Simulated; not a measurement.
Geometry (Å), basis STO-3G:
```xyz
2

C      0.00000     0.00000    -0.69355
F      0.00000     0.00000     0.46237
```

Output of a run of the program:

```
WARN dft: RAYON_NUM_THREADS=1 ignored (pool sized by the plan → 1); use --threads N
Functional definition: PBE0
integrals: 0.00 GiB planned
136 factors; integrals over basis functions are off by at most 1.2e-5 eV
mean field: 0.04 GiB planned
mean field evaluation 1: about -3683.2690 eV, gradient 2.8e1 eV
mean field evaluation 2: about -3671.4226 eV, gradient 8.6e1 eV
mean field evaluation 4: about -3685.8411 eV, gradient 2.1e-1 eV
mean field evaluation 8: about -3685.8278 eV, gradient 6.9e-4 eV
mean field -3685.82775241 eV, -135.4516715573 hartree, gradient 9.0e-6 eV, S^2 0.000000; 0 other end points of the search recorded, 0 dependent functions left out
reference -3685.82775765 eV, -135.4516717498 hartree; 7, 7 occupied and 3, 3 virtual orbitals, 136 factors
Total energy: -3685.82775765 eV, -135.4516717498 hartree
```

### Question
Write an input that produces this run.

### Answer
Several could match; the one computed here: 
Input:
```yaml
crystal:
  periodic: [false, false, false]
  atoms:
    - {symbol: C, position_ang: [-0.00000000, -0.00000000, -0.69355328]}
    - {symbol: F, position_ang: [0.00000000, 0.00000000, 0.46236885]}
basis:
  gaussian:
    orbitals: STO-3G
hamiltonian:
  xc: {name: PBE0}
total_charge: 1
```
